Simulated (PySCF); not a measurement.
Gas-phase reaction: 4 CH3Si(OH)3 + C3H6 (propylene) → 3 Si(OH)3OCH3 + Si(CH3)4

Method: PySCF energies plus ideal-gas RRHO corrections (1 bar). † marks an energy on the PBE0/def2-TZVP geometry and frequencies; other levels use their own. CCSD(T) freezes the core. 6-31G* has spherical d functions here. All species are closed-shell singlets. B3LYP is the form with VWN-RPA correlation. No R ln 2 is added for the mirror-image form of CH3Si(OH)3, Si(OH)3OCH3. CH3Si(OH)3, Si(OH)3OCH3: computed as isolated molecules; such fragments, hydroxides, amides, oligomers or adducts are transient or little studied in the gas. CCSD(T) isn't extrapolated to the basis-set limit. The harmonic model lacks anharmonicity and excited electronic states, which grow with temperature; levels with a mode under 35 cm⁻¹ are left out. Internal rotation in CH3Si(OH)3, C3H6 (propylene), Si(OH)3OCH3, Si(CH3)4 is treated as a harmonic vibration of one conformer, which makes the entropy rough.

ΔH° and ΔS° at 298 K: B3LYP/def2-TZVP† 82 kJ, -183 J/K; CCSD(T)/def2-SVP† 40 kJ, -183 J/K; HF/6-31G* 12 kJ, -188 J/K; HF/def2-TZVP† 61 kJ, -183 J/K; M06-2X/def2-TZVP† 48 kJ, -183 J/K.

Question: With the heat capacities included, give log10 K (1 bar) at 600, 1400, 1800, 2000, 2500 K from B3LYP/def2-TZVP†, CCSD(T)/def2-SVP†, HF/6-31G*, HF/def2-TZVP†, M06-2X/def2-TZVP†.

Answer: 
```csv
T (K),B3LYP/def2-TZVP†,CCSD(T)/def2-SVP†,HF/6-31G*,HF/def2-TZVP†,M06-2X/def2-TZVP†
600,-16.8,-13.2,-11.0,-15.0,-13.8
1400,-12.8,-11.3,-10.6,-12.1,-11.6
1800,-12.1,-10.9,-10.5,-11.5,-11.1
2000,-11.9,-10.8,-10.4,-11.3,-11.0
2500,-11.4,-10.5,-10.3,-10.9,-10.6
```
